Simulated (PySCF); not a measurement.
C6H18Al2, singlet, at a GFN2-xTB geometry (such geometries of metal compounds can be far from the true shape). Base run: R2SCAN/STO-3G (PySCF).

PySCF was given this input:
```python
from pyscf import gto, scf, dft

mol = gto.Mole()
mol.atom = '''
    Al    1.305993   -0.080170    0.015320
    Al   -1.307367    0.080236    0.005880
    C     0.000573    1.711202   -0.425577
    H     0.867449    2.199767    0.046932
    H    -0.828794    2.413490   -0.242637
    H     0.180479    1.765509   -1.508938
    C     1.896498    0.013919    1.911683
    H     1.998105   -0.964736    2.391139
    H     1.230449    0.599483    2.553251
    H     2.883117    0.485299    1.985516
    C     2.640669   -0.016712   -1.461206
    H     3.371242   -0.828167   -1.367302
    H     3.230629    0.907145   -1.455692
    H     2.221056   -0.104622   -2.469435
    C     0.001232   -1.707267   -0.440131
    H    -0.868050   -2.199640    0.023979
    H     0.829576   -2.411228   -0.259114
    H    -0.173272   -1.752344   -1.524797
    C    -1.905858   -0.031708    1.898518
    H    -2.876458   -0.535768    1.968897
    H    -2.042303    0.943608    2.376177
    H    -1.223176   -0.593806    2.543604
    C    -2.631906    0.030508   -1.480118
    H    -3.220919   -0.893907   -1.488528
    H    -2.204604    0.129089   -2.484149
    H    -3.363919    0.840330   -1.383510
'''
mol.basis = 'sto-3g'
mol.charge = 0
mol.spin = 0
mol.verbose = 5
mol.build()

mf = dft.RKS(mol)
mf.xc = 'r2scan'
mf.kernel()
mf.analyze()
```

The base run was repeated with changes; each row names its change, and settings that it needs were set with it.

```json
[
 {"change": "base", "ΔE vs base (mEh)": "0.000", "fitting functions": "-", "dipole (D)": "0.38"},
 {"change": "auxbasis = def2-tzvp-ri", "ΔE vs base (mEh)": "-7.612", "fitting functions": "952", "dipole (D)": "0.38"},
 {"change": "auxbasis = autoaux", "ΔE vs base (mEh)": "-16.114", "fitting functions": "720", "dipole (D)": "0.38"},
 {"change": "auxbasis = def2-svp-ri", "ΔE vs base (mEh)": "-47.782", "fitting functions": "664", "dipole (D)": "0.38"},
 {"change": "auxbasis = def2-universal-jfit", "ΔE vs base (mEh)": "-4.375", "fitting functions": "594", "dipole (D)": "0.38"},
 {"change": "auxbasis = cc-pvtz-jkfit", "ΔE vs base (mEh)": "-0.461", "fitting functions": "1256", "dipole (D)": "0.38"},
 {"change": "auxbasis = even-tempered beta=1.6", "ΔE vs base (mEh)": "-15.509", "fitting functions": "774", "dipole (D)": "0.38"},
 {"change": "auxbasis = cc-pvdz-jkfit", "ΔE vs base (mEh)": "-0.532", "fitting functions": "1058", "dipole (D)": "0.38"},
 {"change": "auxbasis = even-tempered beta=3.0", "ΔE vs base (mEh)": "-33.709", "fitting functions": "354", "dipole (D)": "0.38"},
 {"change": "auxbasis = def2-universal-jkfit", "ΔE vs base (mEh)": "-3.233", "fitting functions": "1030", "dipole (D)": "0.38"}
]
```

A fitting set is made for a task (jfit for Coulomb, jkfit for Coulomb and exchange, ri for correlation) and for a family of orbital bases.
